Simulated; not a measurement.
Geometry (Å), basis def2-QZVPPD:
```xyz
6

Si     0.00714     1.04996     0.80958
H     -0.41841     1.86076    -0.40815
Si     0.01975    -0.90056    -0.58375
H      0.97688    -0.69981    -1.70695
H     -1.33627    -1.10126    -1.16590
H      0.40128    -2.15120     0.11944
```

Output of a run of the program:

```
WARN dft: RAYON_NUM_THREADS=1 ignored (pool sized by the plan → 1); use --threads N
Functional definition: HF
integrals: 0.21 GiB planned
1146 factors; their error is unknown
mean field: 1.49 GiB planned
mean field evaluation 1: about -15784.6695 eV, gradient 1.0e1 eV
mean field evaluation 2: about -15785.9689 eV, gradient 3.9e0 eV
mean field evaluation 4: about -15786.2775 eV, gradient 7.3e-1 eV
mean field evaluation 8: about -15786.3038 eV, gradient 1.4e-1 eV
mean field evaluation 16: about -15786.3910 eV, gradient 1.7e-5 eV
mean field -15786.39103489 eV, -580.1391701319 hartree, gradient 1.7e-5 eV, S^2 2.013011; 0 other end points of the search recorded, 0 dependent functions left out
reference -15786.39103489 eV, -580.1391701319 hartree; 17, 15 occupied and 267, 269 virtual orbitals, 1146 factors
Total energy: -15786.39103489 eV, -580.1391701319 hartree
```

Task: Write an input that produces this run.

Result: One answer among several that fit: 
```yaml
crystal:
  periodic: [false, false, false]
  atoms:
    - {symbol: Si, position_ang: [0.00714127, 1.04995696, 0.80957954]}
    - {symbol: H, position_ang: [-0.41840924, 1.86076314, -0.40814884]}
    - {symbol: Si, position_ang: [0.01975272, -0.90056355, -0.58375403]}
    - {symbol: H, position_ang: [0.97687736, -0.69981080, -1.70695297]}
    - {symbol: H, position_ang: [-1.33626862, -1.10126450, -1.16589692]}
    - {symbol: H, position_ang: [0.40128468, -2.15119550, 0.11944169]}
basis:
  gaussian:
    orbitals: def2-QZVPPD.json
hamiltonian:
  xc: hf
magnetization: {spin_polarized: true, initial_magnetization: 2}
``` A basis named .json is the Basis Set Exchange file of that set.

Keys are those of the program.
